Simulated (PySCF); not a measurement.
A mixed set of molecules.

All values: B3LYP/def2-SVPD (PySCF) at PBE0-D3(BJ)/def2-SVP geometries, gas phase, one conformer each. Core orbitals are frozen in the response; Δα² is half the sum of the squared differences of the principal polarisabilities. Atoms past krypton carry effective core potentials. The calculation is non-relativistic apart from the core potentials, for germanium too.

(1) Rank by polarisability anisotropy Δα, lowest first.
A. `[NH2:1][SiH2:2][S:3][SiH3:4]` with H–N1–Si2–S3 -64° and 144°, N1–Si2–S3–Si4 -41°
B. `[CH2:1]=[CH:2][NH:3][C:4](=[O:5])[CH2:6][O:7][CH3:8]` with C1–C2–N3–C4 -179°, C2–N3–C4–O5 0°, N3–C4–C6–O7 20°, C4–C6–O7–C8 82°
C. `[CH2:1]=[C:2]=[CH:3][CH2:4][CH3:5]` with C2–C3–C4–C5 -115°
D. GeH2Me(NHiPr) (`[GeH2]([CH3])[NH]C(C)C`)
E. `CC1=C[C@@H]1C`
F. Hf(boratabenzene)Cl3 (`[Cl][Hf+]12345([Cl])([Cl])<-[bH-]6[cH]->1[cH]->2[cH]->3[cH]->4[cH]->56`)

(2) Rank by HOMO energy, highest first.
A. `C=C=CCC`
B. `CC1=C[C@@H]1C`
C. `[Cl][Hf+]12345([Cl])([Cl])<-[bH-]6[cH]->1[cH]->2[cH]->3[cH]->4[cH]->56`
D. `[H][Ge]([H])([CH3])[NH]C(C)C`
E. `CC#CCC`

Answers

(1) F (1.39 Å³), E (2.57 Å³), D (3.26 Å³), A (3.56 Å³), B (6.53 Å³), C (6.84 Å³).

(2) D (-6.22 eV), B (-6.62 eV), E (-6.88 eV), A (-7.03 eV), C (-7.57 eV).

All values together:

| SMILES | formula | μ (D) | HOMO (eV) | LUMO (eV) | α (Å³) | Δα (Å³) | electrons | α per electron (Å³) | ΔSCF removal energy (eV) |
| --- | --- | --- | --- | --- | --- | --- | --- | --- | --- |
| N[SiH2]S[SiH3] | H7NSSi2 | 2.41 | -7.08 | -0.30 | 12.70 | 3.56 | 58 | 0.219 | 9.21 |
| [H][Ge]([H])([CH3])[NH]C(C)C | C4H13GeN | 0.82 | -6.22 | 0.26 | 13.48 | 3.26 | 76 | 0.177 | – |
| [Cl][Hf+]12345([Cl])([Cl])<-[bH-]6[cH]->1[cH]->2[cH]->3[cH]->4[cH]->56 | C5H6BCl3Hf | 3.89 | -7.57 | -2.79 | 21.60 | 1.39 | 164 | 0.132 | 9.30 |
| C=CNC(=O)COC | C5H9NO2 | 3.05 | -6.59 | -0.75 | 12.27 | 6.53 | 62 | 0.198 | – |
| C=C=CCC | C5H8 | 0.46 | -7.03 | -0.01 | 9.95 | 6.84 | 38 | 0.262 | 9.32 |
| CC#CCC | C5H8 | 0.06 | -6.88 | 0.39 | 9.40 | 5.81 | 38 | 0.247 | – |
| CC1=C[C@@H]1C | C5H8 | 0.82 | -6.62 | 0.16 | 8.98 | 2.57 | 38 | 0.236 | 8.96 |
| Cl[c-]12->[Hf+]345([Cl])([Cl])([Cl])<-[cH]([cH]->3[cH]->41)[cH]->52 | C5H4Cl4Hf | 3.99 | -7.61 | -2.18 | 21.43 | 3.47 | 174 | 0.123 | 9.38 |

Conformers: `[NH2:1][SiH2:2][S:3][SiH3:4]` with H–N1–Si2–S3 -64° and 144°, N1–Si2–S3–Si4 -41°; `[H][Ge]([H])([CH3])[NH]C(C)C`; `[Cl][Hf+]12345([Cl])([Cl])<-[bH-]6[cH]->1[cH]->2[cH]->3[cH]->4[cH]->56` (singlet state); `[CH2:1]=[CH:2][NH:3][C:4](=[O:5])[CH2:6][O:7][CH3:8]` with C1–C2–N3–C4 -179°, C2–N3–C4–O5 0°, N3–C4–C6–O7 20°, C4–C6–O7–C8 82°; `[CH2:1]=[C:2]=[CH:3][CH2:4][CH3:5]` with C2–C3–C4–C5 -115°; `Cl[c-]12->[Hf+]345([Cl])([Cl])([Cl])<-[cH]([cH]->3[cH]->41)[cH]->52` (singlet state).

A dash marks a removal energy that wasn't run or isn't settled.

Task: By how much does the ΔSCF value exceed −ε(HOMO) over the species that have both?

Result: By 1.73 to 2.33 eV, 2.05 eV on average, over 5 species.

Timing: 8 timed runs behind this (TDDFT B3LYP/def2-SVPD; inputs of 11 to 19 atoms) took 44 s to 7.6 min of wall time each (median 92 s), on one thread of Arm Neoverse V1 or Intel Xeon at 2.5 GHz (where recorded). Some hosts were shared with other jobs.
